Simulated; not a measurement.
Problem. Pa XXXIX, configuration [Kr] 4d10 4f7 (the NIST ground configuration). Method: non-relativistic Kohn-Sham, LDA (Slater exchange, Perdew-Wang correlation), spin-unpolarised, spherical densities, point nucleus; relativity is left out, which matters for an element this heavy; computed with a radial shooting solver on a logarithmic mesh with Libxc functionals. Some entries of the table are withheld. Estimate them.

orbital,occ.,eigenvalue (hartree),<r^2> (bohr^2),r(max) (bohr)
1s,2,-3658.672,0.0003692,0.01104
2s,2,-675.9819,0.005673,0.05975
2p,6,-655.6249,0.004165,0.04623
3s,2,-207.5372,0.03392,0.1613
3p,6,-197.6816,0.03093,0.1511
3d,10,-179.2756,0.02340,(1)
4s,2,(2),0.1413,0.3442
4p,6,-81.04001,0.1400,0.3398
4d,10,(3),0.1343,0.3246
4f,7,-61.47221,0.1153,0.2686

Solution. 
(1) 3d r(max) (bohr): 0.1178
(2) 4s eigenvalue (hartree): -85.58951
(3) 4d eigenvalue (hartree): -72.65671

Cost: the run behind this took 0.08 s on one thread (processor not recorded).
